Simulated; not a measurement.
Species: Bi+. Configuration: [Xe] 4f14 5d10 6s1.75 6p2 5f0.25 (fractional occupations, a model configuration).

Calculated with a radial shooting solver on a logarithmic mesh with Libxc functionals: Dirac Kohn-Sham, SOGGA, spin-unpolarised, spherical densities, finite nucleus; open shells fill j = l - 1/2 first; Fermi nuclear charge, rms radius 5.5211 fm.

Energy parts (eV):
part                       energy
total                  -586898.44
kinetic                 685453.53
electron-nucleus      -1486711.22
Hartree                 225021.45
exchange-correlation    -10662.20

Orbitals (lengths in bohr, moments of r in powers of bohr; <r^-3> diverges for s and p1/2; r(max) is where P^2 peaks):
orbital  occ.  eigenvalue (eV)    <r^-3>    <1/r>      <r^2>    r(max)  small-component weight
1s1/2       2        -90429.38         -    103.1  0.0003466  0.009664                1.00e-01
2s1/2       2        -16242.20         -    25.56   0.005192   0.05644                2.32e-02
2p1/2       2        -15614.77         -    25.53   0.003644   0.04119                2.33e-02
2p3/2       4        -13296.60     24410    20.24   0.004824   0.04902                2.05e-02
3s1/2       2        -3926.814         -    9.371    0.03363    0.1588                7.83e-03
3p1/2       2        -3641.290         -    9.287    0.03050    0.1478                7.78e-03
3p3/2       4        -3122.307      5791    7.901    0.03682    0.1636                6.94e-03
3d3/2       4        -2651.027      1018    7.802    0.02803    0.1269                6.83e-03
3d5/2       6        -2540.948     826.7    7.496    0.02973    0.1312                6.61e-03
4s1/2       2        -907.7859         -    3.986     0.1607    0.3565                2.71e-03
4p1/2       2        -783.3049         -    3.878     0.1626    0.3537                2.62e-03
4p3/2       4        -655.3218      1435    3.398     0.1935    0.3856                2.29e-03
4d3/2       4        -452.0136     229.8    3.204     0.2001    0.3763                2.09e-03
4d5/2       6        -428.1198     182.1    3.096     0.2106    0.3860                2.01e-03
5s1/2       2        -166.1689         -    1.669     0.7753    0.7717                7.46e-04
4f5/2       6        -164.1907     40.64    2.766     0.2292    0.3398                1.65e-03
4f7/2       8        -158.6998     38.46    2.725     0.2356    0.3442                1.62e-03
5p1/2       2        -122.9193         -    1.549     0.8832    0.8069                6.58e-04
5p3/2       4         -98.2101     273.0    1.372      1.072    0.8832                5.55e-04
5d3/2       4         -37.8148     29.75    1.090      1.688     1.017                3.64e-04
5d5/2       6         -34.8034     22.93    1.049      1.812     1.047                3.41e-04
6s1/2    1.75         -22.9855         -   0.6088      5.039     1.857                1.23e-04
6p1/2       2         -14.0018         -   0.5011      7.336     2.164                8.27e-05
6p3/2       0         -11.6094     25.64   0.4414      9.243     2.427                6.52e-05
7s1/2       0          -5.2781         -   0.2253      35.46     4.955                1.95e-05
6d3/2       0          -3.7743    0.9810   0.2329      34.26     4.279                1.75e-05
7p1/2       0          -3.6849         -   0.1716      60.97     6.290                1.15e-05
6d5/2       0          -3.6752    0.7672   0.2250      36.62     4.434                1.65e-05
7p3/2       0          -3.3997     3.136   0.1550      73.29     7.351                9.50e-06
5f5/2    0.25          -1.7084  0.002827  0.09821      148.3     11.26                2.14e-06
5f7/2       0          -1.7083  0.002764  0.09816      148.3     11.26                2.14e-06

The highest occupied level is 5f5/2 at -1.708 eV. The configuration is held as typed, so some empty levels lie below it. The density falls to 0.001 e/bohr^3 at r = 4.15 bohr. The electron density at the nucleus is 2.965e+06 e/bohr^3. Summed over all electrons, <r^2> = 93.13 bohr^2, which gives a Langevin (diamagnetic) susceptibility term of -73.8 x 10^-6 cm^3/mol.

Run time: the run behind this needed 0.38 s of wall time on one thread (processor not recorded).
